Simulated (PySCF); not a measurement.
Intended: C2H6N (SMILES [CH2]CN), doublet, geometry from GFN2-xTB, CCSD/6-31G run with PySCF.

The PySCF input:
```python
from pyscf import gto, scf, cc

mol = gto.M(
    atom='''
C     1.18853712   -0.42423795   -0.00475233
C     0.11863727    0.59050040   -0.00356732
N    -1.21229979   -0.05001142    0.00719856
H     1.48344962   -0.89295660    0.91586697
H     1.45611355   -0.91757714   -0.92112399
H     0.15672993    1.21860401
H     0.16753083    1.22769330    0.88264099
H    -1.30480657   -0.63928977    0.82914715
H    -1.31596525   -0.64396854   -0.81003784
''',
    basis='6-31g',
    charge=0,
    spin=1,
    verbose=5,
)

mf = scf.UHF(mol)
mf.kernel()

mycc = cc.CCSD(mf)
mycc.kernel()
print('E(CCSD) = %.10f' % mycc.e_tot)
```

Output, abridged:

```
Traceback (most recent call last):
  File "input.py", line 3, in <module>
  File "site-packages/pyscf/gto/mole.py", line 119, in M
  File "site-packages/pyscf/gto/mole.py", line 2558, in build
  File "site-packages/pyscf/gto/mole.py", line 394, in format_atom
  File "site-packages/pyscf/gto/mole.py", line 394, in <listcomp>
  File "site-packages/pyscf/gto/mole.py", line 372, in str2atm
ValueError: Coordinates error in H     0.15672993    1.21860401
```

Q: What went wrong, and how is it mended?

A: The z coordinate of atom 6 was lost. The program stops before any SCF cycle: `ValueError: Coordinates error in H     0.15672993    1.21860401`. Mend: give three coordinates.
```diff
     atom='''
-C     1.18853712   -0.42423795   -0.00475233
-C     0.11863727    0.59050040   -0.00356732
-N    -1.21229979   -0.05001142    0.00719856
-H     1.48344962   -0.89295660    0.91586697
-H     1.45611355   -0.91757714   -0.92112399
-H     0.15672993    1.21860401
-H     0.16753083    1.22769330    0.88264099
-H    -1.30480657   -0.63928977    0.82914715
-H    -1.31596525   -0.64396854   -0.81003784
+C     1.188537   -0.424238   -0.004752
+C     0.118637    0.590500   -0.003567
+N    -1.212300   -0.050011    0.007199
+H     1.483450   -0.892957    0.915867
+H     1.456114   -0.917577   -0.921124
+H     0.156730    1.218604   -0.896965
+H     0.167531    1.227693    0.882641
+H    -1.304807   -0.639290    0.829147
+H    -1.315965   -0.643969   -0.810038
 ''',
```
The mended run converges to -133.86927 Eh.
